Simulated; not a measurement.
# Molecular dynamics of BH$_{6}$NOS

Input:

```yaml
crystal:
  periodic: [false, false, false]
  atoms:
    - { symbol: B, position_ang: [-0.075843, 0.254608, -0.056428] }
    - { symbol: H, position_ang: [-0.173337, -0.313757, 1.188347] }
    - { symbol: O, position_ang: [1.211362, 0.162409, -0.589098] }
    - { symbol: H, position_ang: [1.302309, -0.7252, -0.989272] }
    - { symbol: "N", position_ang: [-1.267199, -0.213735, -0.739309] }
    - { symbol: H, position_ang: [-2.141937, -0.28027, -0.219022] }
    - { symbol: H, position_ang: [-1.432724, 0.207974, -1.655755] }
    - { symbol: S, position_ang: [-0.046147, 2.287738, 0.748133] }
    - { symbol: H, position_ang: [-1.399841, 2.387825, 0.841389] }
    - { symbol: H, position_ang: [-0.143744, 0.691509, 1.341916] }
basis:
  gaussian: { orbitals: "6-31G*" }
hamiltonian:
  xc: pbe
md:
  timestep: 0.5
  n_steps: 151
  ensemble: nve
  temperature: 300.0
  initial_velocities: maxwell_boltzmann
  seed: 3731
```

Run as:

```bash
$ dft run input.yaml --threads 1 --pin off --max-ram 2048MiB --backend cpu --events-out ev --progress --plain --runs-dir out
```

It starts at the highest image of a converged band. Of that band: The profile has 2 maxima (images 4, 6) with wells between them (image 5): this band takes more than one step, which may be the mechanism or a detour left from its start path. Neighbouring images differ by up to 1.7 eV, so the band resolves the path poorly. A vibrational analysis at the climbing image gives one clearly imaginary mode, 876i cm⁻¹: a first-order saddle point.

Output, in part (one step line in 6, the closing report, with atoms numbered from 0):

```
md step     0: t =     0.00 fs  T =   300.0 K  F+E_penalty+E_count = -15136.14688111 eV  E_kin = 0.310224 eV  conserved = -15135.83665711 eV  (28 SCF iters)
md step     6: t =     3.00 fs  T =   208.9 K  F+E_penalty+E_count = -15136.05207894 eV  E_kin = 0.216008 eV  conserved = -15135.83607053 eV  (30 SCF iters)
md step    12: t =     6.00 fs  T =   149.5 K  F+E_penalty+E_count = -15135.99045208 eV  E_kin = 0.154565 eV  conserved = -15135.83588721 eV  (30 SCF iters)
md step    18: t =     9.00 fs  T =   237.2 K  F+E_penalty+E_count = -15136.08150147 eV  E_kin = 0.245332 eV  conserved = -15135.83616926 eV  (30 SCF iters)
md step    24: t =    12.00 fs  T =   356.7 K  F+E_penalty+E_count = -15136.20503780 eV  E_kin = 0.368905 eV  conserved = -15135.83613286 eV  (31 SCF iters)
md step    30: t =    15.00 fs  T =   490.5 K  F+E_penalty+E_count = -15136.34317279 eV  E_kin = 0.507182 eV  conserved = -15135.83599065 eV  (30 SCF iters)
md step    36: t =    18.00 fs  T =   709.0 K  F+E_penalty+E_count = -15136.56932973 eV  E_kin = 0.733128 eV  conserved = -15135.83620149 eV  (30 SCF iters)
md step    42: t =    21.00 fs  T =   932.8 K  F+E_penalty+E_count = -15136.80085055 eV  E_kin = 0.964582 eV  conserved = -15135.83626808 eV  (30 SCF iters)
md step    48: t =    24.00 fs  T =  1100.4 K  F+E_penalty+E_count = -15136.97434249 eV  E_kin = 1.137885 eV  conserved = -15135.83645792 eV  (28 SCF iters)
md step    54: t =    27.00 fs  T =  1184.4 K  F+E_penalty+E_count = -15137.06112061 eV  E_kin = 1.224770 eV  conserved = -15135.83635076 eV  (27 SCF iters)
md step    60: t =    30.00 fs  T =  1221.8 K  F+E_penalty+E_count = -15137.09970200 eV  E_kin = 1.263453 eV  conserved = -15135.83624933 eV  (28 SCF iters)
md step    66: t =    33.00 fs  T =  1225.9 K  F+E_penalty+E_count = -15137.10394714 eV  E_kin = 1.267660 eV  conserved = -15135.83628744 eV  (28 SCF iters)
md step    72: t =    36.00 fs  T =  1220.8 K  F+E_penalty+E_count = -15137.09846534 eV  E_kin = 1.262361 eV  conserved = -15135.83610465 eV  (29 SCF iters)
md step    78: t =    39.00 fs  T =  1275.1 K  F+E_penalty+E_count = -15137.15483627 eV  E_kin = 1.318560 eV  conserved = -15135.83627649 eV  (29 SCF iters)
md step    84: t =    42.00 fs  T =  1363.6 K  F+E_penalty+E_count = -15137.24632898 eV  E_kin = 1.410027 eV  conserved = -15135.83630165 eV  (29 SCF iters)
md step    90: t =    45.00 fs  T =  1454.0 K  F+E_penalty+E_count = -15137.33993346 eV  E_kin = 1.503508 eV  conserved = -15135.83642572 eV  (29 SCF iters)
md step    96: t =    48.00 fs  T =  1484.6 K  F+E_penalty+E_count = -15137.37152353 eV  E_kin = 1.535190 eV  conserved = -15135.83633372 eV  (29 SCF iters)
md step   102: t =    51.00 fs  T =  1513.5 K  F+E_penalty+E_count = -15137.40182491 eV  E_kin = 1.565125 eV  conserved = -15135.83670021 eV  (28 SCF iters)
md step   108: t =    54.00 fs  T =  1460.7 K  F+E_penalty+E_count = -15137.34669745 eV  E_kin = 1.510503 eV  conserved = -15135.83619484 eV  (30 SCF iters)
md step   114: t =    57.00 fs  T =  1423.2 K  F+E_penalty+E_count = -15137.30811311 eV  E_kin = 1.471707 eV  conserved = -15135.83640624 eV  (29 SCF iters)
md step   120: t =    60.00 fs  T =  1374.2 K  F+E_penalty+E_count = -15137.25713881 eV  E_kin = 1.421070 eV  conserved = -15135.83606865 eV  (28 SCF iters)
md step   126: t =    63.00 fs  T =  1407.6 K  F+E_penalty+E_count = -15137.29187593 eV  E_kin = 1.455522 eV  conserved = -15135.83635367 eV  (28 SCF iters)
md step   132: t =    66.00 fs  T =  1433.9 K  F+E_penalty+E_count = -15137.31917660 eV  E_kin = 1.482750 eV  conserved = -15135.83642702 eV  (28 SCF iters)
md step   138: t =    69.00 fs  T =  1436.2 K  F+E_penalty+E_count = -15137.32164070 eV  E_kin = 1.485098 eV  conserved = -15135.83654315 eV  (28 SCF iters)
md step   144: t =    72.00 fs  T =  1345.1 K  F+E_penalty+E_count = -15137.22709972 eV  E_kin = 1.390896 eV  conserved = -15135.83620420 eV  (29 SCF iters)
md step   150: t =    75.00 fs  T =  1252.2 K  F+E_penalty+E_count = -15137.13108336 eV  E_kin = 1.294909 eV  conserved = -15135.83617471 eV  (30 SCF iters)
md step   151: t =    75.50 fs  T =  1246.2 K  F+E_penalty+E_count = -15137.12489939 eV  E_kin = 1.288692 eV  conserved = -15135.83620711 eV  (29 SCF iters)
Total energy: -15137.12492971 eV, -556.2790808550 hartree
Atom 0 at    -0.026591    -0.922559    -0.505441 Å, force     0.710249    -0.340472     2.129002 eV/Å
Atom 1 at    -0.015108    -1.835214     0.335733 Å, force     0.300181    -0.047040    -0.783230 eV/Å
Atom 2 at     1.138028    -0.150465    -0.719048 Å, force    -0.377991    -0.667513    -0.319132 eV/Å
Atom 3 at     1.172028     0.720278    -0.284651 Å, force    -0.338866     0.035952     0.042038 eV/Å
Atom 4 at    -1.281653    -0.551787    -0.978809 Å, force     0.470298     1.424358    -0.788201 eV/Å
Atom 5 at    -2.209316    -0.889562    -0.754158 Å, force     0.010447    -0.128524     0.061400 eV/Å
Atom 6 at    -1.200807     0.394165    -1.377055 Å, force    -0.830895    -0.291861    -0.283156 eV/Å
Atom 7 at    -0.044908     2.901766     1.132593 Å, force     0.190822     0.302544    -0.882036 eV/Å
Atom 8 at    -1.306887     2.877536     0.635356 Å, force    -0.159894    -0.125928     0.178944 eV/Å
Atom 9 at     0.368025     3.459021    -0.069671 Å, force     0.025648    -0.161515     0.644371 eV/Å
Dipole moment:    -0.559901     0.587661    -0.148506 e Å
```

The run went to its last step. The conserved energy stayed within 0.078 meV per atom of its start (net change 0.045 meV per atom), so the integration is sound. The kinetic energy rose, since the run started high on the potential surface and went downhill. It ends in pieces (BH4NO + H2S), so much of that is their flight and rotation, not heat. A run of 0.075 ps of so small a system gives no equilibrium averages. The orbitals stay closed-shell, which can raise the energy where a bond breaks towards radicals; this wasn't checked here.

Between its relaxed ends the band would form B1–S8, H2–H10 and break B1–H2, S8–H10. These pairs go: B1–S8 2.19 → 4.16 Å, H2–H10 1.02 → 5.32 Å, B1–H2 1.37 → 1.24 Å, S8–H10 1.71 → 1.39 Å. In the last frame they stand as before the step (other bonds may differ from the relaxed reactants and products). It ends as BH4NO + H2S. Pairs count as bonded within 1.25 times the sum of covalent radii (0.12 Å more for H–H).

Last frame:

```xyz
10
Properties=species:S:1:pos:R:3
B -0.027 -0.923 -0.505
H -0.015 -1.835 0.336
O 1.138 -0.150 -0.719
H 1.172 0.720 -0.285
N -1.282 -0.552 -0.979
H -2.209 -0.890 -0.754
H -1.201 0.394 -1.377
S -0.045 2.902 1.133
H -1.307 2.877 0.635
H 0.368 3.459 -0.070
```

Run time: 5.4 min on 1 thread of Arm Neoverse V2 (shared host), peak memory 0.11 GiB.
